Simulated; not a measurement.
Exchange energies: the exact (Fock) value of the Kohn-Sham orbitals and density-functional approximations, as 100 (|E| - |E exact|)/|E exact|, negative where the magnitude is too small. Species: Al+ [Ne] 3s2; Sb [Kr] 4d10 5s2 5p3; Pa18+ [Xe] 4f14 5d5; Tc2+ [Kr] 4d5; In+ [Kr] 4d10 5s2. Method: non-relativistic Kohn-Sham, PBE, spin-polarised, spherical densities, point nucleus; computed with a radial shooting solver on a logarithmic mesh with Libxc functionals. Every spin shell is full or empty, so the densities are truly spherical. Functionals are evaluated on that one density, not self-consistently.

functional            Al+        Sb     Pa18+      Tc2+       In+
exact (hartree)  -17.8561  -163.751  -410.897  -124.048  -153.542
LDA                 -8.42     -4.82     -3.74     -5.20     -4.87
B88                 +0.11     +0.01     +0.01     +0.01     +0.05
PW91                -0.02     -0.02     -0.02     -0.03     +0.02
WC                  -1.61     -0.86     -0.67     -0.94     -0.85
SOGGA               -3.63     -2.27     -1.81     -2.43     -2.27
APBE                +0.79     +0.30     +0.17     +0.33     +0.34
TPSS                +0.38     -0.30     -0.50     -0.23     -0.26
Tao-Mo              +0.09     -0.82     -0.88     -0.77     -0.78
MVS                 -0.18     +0.07     +0.03     +0.05     +0.08

Timing: 5 timed runs behind this needed 0.18 to 0.39 s of wall time each (median 0.32 s), on one thread (processor not recorded).
